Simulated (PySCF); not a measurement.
C₄H₈O₂S, charge +1, doublet, geometry from GFN2-xTB (a state made from the parent by changing its charge; the spin is typed, not shown lowest). Base run: B3LYP/STO-3G (PySCF).

Here is a job for PySCF.
```python
from pyscf import gto, scf, dft

mol = gto.M(
    atom='''
O     1.584263    0.872446   -0.693856
S     0.628463    0.416110    0.252199
O     0.770927    0.686945    1.638983
C    -1.105100    0.929852   -0.314077
C    -1.575331   -0.322857   -0.992326
C    -1.159793   -1.488091   -0.105267
C     0.335480   -1.439423    0.005232
H    -1.606482    1.160658    0.624303
H    -1.014021    1.806102   -0.950928
H    -2.664867   -0.269815   -1.115316
H    -1.138806   -0.418676   -1.988929
H    -1.450467   -2.454982   -0.536148
H    -1.629892   -1.414502    0.877864
H     0.764195   -1.971513    0.850674
H     0.871880   -1.647044   -0.919095
''',
    basis='sto-3g',
    charge=1,
    spin=1,
    verbose=4,
)

mf = dft.UKS(mol)
mf.xc = 'b3lyp'
mf.kernel()
mf.analyze()
```

The base run was repeated with changes; each row names its change, and settings that it needs were set with it.

```tsv
change	E (Eh)	HOMO (eV)	<S^2>	core-seconds (rough)	outcome
base	-696.92670	-10.60	0.759	30	converged
functional = m06	-696.62499	-11.12	0.756	30	converged
functional = pw6b95	-	-	-	-	not converged
functional = lda,vwn	-693.02510	-9.69	0.751	10	converged
functional = tpssh	-697.04906	-10.18	0.758	50	converged
functional = x3lyp	-	-	-	-	not converged
functional = tpss	-	-	-	-	not converged
functional = m062x	-696.92211	-11.44	0.759	50	converged
functional = bp86	-696.98649	-9.90	0.753	20	converged
functional = b97m_v	-	-	-	-	cut at the time limit
functional = pbe	-	-	-	-	not converged
functional = b3lyp5	-696.69067	-10.49	0.759	30	converged
functional = r2scan	-696.82136	-10.00	0.758	30	converged
```

Totals shift with the method and basis; they matter in differences.

Open shells are given as the SCF converged; they aren't shown to be the lowest states, and a large step between rows can be another state.
